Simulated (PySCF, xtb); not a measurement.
C₂H₁₀FNSi₂, SMILES [SiH2]([Si@@H](N)F)CC. The values are those of a single conformer.

Harmonic wavenumbers (cm⁻¹) from GFN2-xTB (xtb 6.7.1) at its own minimum, in rising order: 19, 54, 84, 145, 157, 176, 220, 246, 268, 406, 430, 473, 568, 624, 688, 704, 722, 733, 748, 801, 826, 915, 976, 1019, 1078, 1243, 1290, 1421, 1486, 1512, 1514, 1526, 2143, 2183, 2271, 2958, 2975, 3008, 3029, 3037, 3476, 3515.

Question: What does PBE-D3(BJ)/def2-SVP in PySCF give at its own minimum? (The exact figures need the calculation; the answer reports its results.)

Answer: 39, 61, 73, 155, 188, 215, 240, 288, 327, 412, 430, 456, 563, 643, 676, 732, 750, 791, 837, 869, 897, 900, 954, 961, 1028, 1203, 1207, 1345, 1384, 1423, 1425, 1494, 2124, 2146, 2166, 2963, 2971, 3019, 3046, 3055, 3485, 3582. Paired by order, the mean absolute difference is 38 cm⁻¹ and the zero-point energies are 73.9 and 73.7 kcal/mol.
